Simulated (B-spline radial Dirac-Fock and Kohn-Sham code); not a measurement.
**The K-LL Auger spectrum of Np**

System: atomic neptunium in the configuration [Rn] 5f3 6d2 7s2 (an excited configuration).

Input of the calculation (task.json; shells as n, l, electrons):

```json
{"items": [{
  "Z": 93,
  "q": 0,
  "cfg": [[1, 0, 2], [2, 0, 2], [2, 1, 6], [3, 0, 2], [3, 1, 6], [3, 2, 10], [4, 0, 2], [4, 1, 6], [4, 2, 10], [4, 3, 14], [5, 0, 2], [5, 1, 6], [5, 2, 10], [5, 3, 3], [6, 0, 2], [6, 1, 6], [6, 2, 2], [7, 0, 2]],
  "A": 237,
  "rrms": 5.7436,
  "do": ["binding", "quiet", "double"]
}]}
```

Launch: `python xray_run.py task.json out`

Model: relaxed Dirac-Fock hole states (ΔSCF) with Breit and QED corrections and a finite nucleus. Program: a radial B-spline solver. The two-hole levels come from diagonalising the Coulomb interaction among the jj configurations; intensities are independent-particle Coulomb rates. Kinetic energies are from the vacuum level. Correlation energy is missing from these numbers. Open outer shells are spectators and are not coupled to the holes. The rates lack the Breit term, which in heavy atoms raises K-L1L1 and K-L1L2. Labels follow the leading weight; the literature often keeps the label of the LS limit.

| kinetic energy (eV) | J | leading jj holes (weight) | leading LS term (weight) |
| --- | --- | --- | --- |
| 73456.9 | 0 | L1L1 (1.00) | ¹S0 (1.00) |
| 74290.0 | 1 | L1L2 (1.00) | ³P1 (0.65) |
| 74345.1 | 0 | L1L2 (1.00) | ³P0 (1.00) |
| 75022.5 | 0 | L2L2 (1.00) | ³P0 (0.66) |
| 78265.7 | 1 | L1L3 (1.00) | ¹P1 (0.65) |
| 78376.7 | 2 | L1L3 (1.00) | ³P2 (1.00) |
| 79090.5 | 2 | L2L3 (1.00) | ¹D2 (0.67) |
| 79123.1 | 1 | L2L3 (1.00) | ³P1 (1.00) |
| 83064.9 | 0 | L3L3 (1.00) | ¹S0 (0.66) |
| 83131.6 | 2 | L3L3 (1.00) | ³P2 (0.67) |

The intensity is shared as follows: 79090.5 eV 30.9 %, 74290.0 eV 22.9 %, 73456.9 eV 16.0 %, 78265.7 eV 10.6 %, 83131.6 eV 8.7 %, 74345.1 eV 4.2 %, 78376.7 eV 3.2 %, 75022.5 eV 2.3 %, 83064.9 eV 0.9 %, 79123.1 eV 0.2 %.

The strongest line, by its leading LS label ¹D2, lies at 79090.5 eV. The mean weight of the leading component is 1.00 in jj and 0.80 in LS coupling, so jj labels describe these levels better.
